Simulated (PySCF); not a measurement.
H₄P (SMILES [PH4+]), charge +1, singlet, at a GFN2-xTB geometry.

PySCF was given this input:
```python
from pyscf import gto, scf, dft

mol = gto.Mole()
mol.atom = '''
    P    -0.00000000   -0.00000000   -0.00000000
    H    -0.00987336    1.28259337   -0.49515063
    H     1.12686123   -0.65279636   -0.44086058
    H    -1.11826107   -0.66909633   -0.43831456
    H     0.00127320    0.03929932    1.37432577
'''
mol.basis = 'def2-svp'
mol.charge = 1
mol.verbose = 5
mol.build()

mf = dft.RKS(mol)
mf.xc = 'm06'
mf.kernel()
```

What total energy does M06/def2-SVP (PySCF) give?

-343.313722 Ha

Predict the Mulliken (on the basis functions themselves) charges in atom order from M06/def2-SVP.

P1 0.46, H2 0.13, H3 0.13, H4 0.13, H5 0.13

Estimate the HOMO energy that M06/def2-SVP returns for this input.

-19.31 eV

What nuclear repulsion energy does M06/def2-SVP give?

24.5074 Eh

Predict the number of basis functions from M06/def2-SVP.

38

Predict the HOMO-LUMO gap from M06/def2-SVP.

13.43 eV
